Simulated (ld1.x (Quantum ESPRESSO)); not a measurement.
Building the ultrasoft potential for O (Wu–Cohen, non-relativistic).

| Property | Result |
| --- | --- |
| Element | oxygen (O) |
| Generator | ld1.x (Quantum ESPRESSO) 7.5 |
| Type | ultrasoft |
| Functional | Wu–Cohen |
| Relativity | non-relativistic |
| Frozen core | [He] |
| Valence charge | 6 |
| Reference configuration | 2s1.75 2p4.25 |
| Partial waves | 2s (bound): rcut 0.50, rcutus 0.65 bohr; 2s channel at 0.15 Ry: rcut 0.50, rcutus 0.65 bohr; 2p (bound): rcut 1.25, rcutus 1.40 bohr; 2p channel at 2.4 Ry: rcut 1.25, rcutus 1.40 bohr |
| Local potential | all-electron potential smoothed inside 0.50 bohr (lloc = -2) |
| Core correction | none |
| Augmentation charge | built from norm-conserving waves at rcut, not smoothed further |

All-electron outer shells of the reference configuration (Wu–Cohen, non-relativistic, ld1.x):

| shell | level (eV) | outermost node (bohr) | outermost maximum (bohr) |
| --- | --- | --- | --- |
| 2s | -23.90 | 0.28 | 0.87 |
| 2p | -9.12 | – | 0.82 |

**Question.** Is the overlap operator S = 1 + Σ q|β⟩⟨β| positive definite (Bessel basis up to 400 Ry)?

**Answer.** No: its lowest eigenvalue is -3.835, in the p channel, so the generalised eigenproblem breaks down once the basis is large enough.

**Question.** Tests: 2s2 2p4; 2s2 2p3; 2s2 2p2; 2s0 2p6; 2s1 2p5; 2s2 2p0; 2s2 2p3.5. Which has the largest error in its energy relative to the reference configuration, and how large is it?

**Answer.** 2s2 2p0, with +1620 meV (all-electron minus pseudo) on +176.96 eV.

The ghost test of this file was not conclusive. Its overlap operator is not positive definite in a basis up to 400 Ry (lowest eigenvalue p -3.84), so the file is unfit for use: the generalised eigenproblem breaks down once the basis is large enough, and its test numbers describe a broken file.

Timing: the run behind this took 0.96 s of wall time on one thread (processor not recorded).
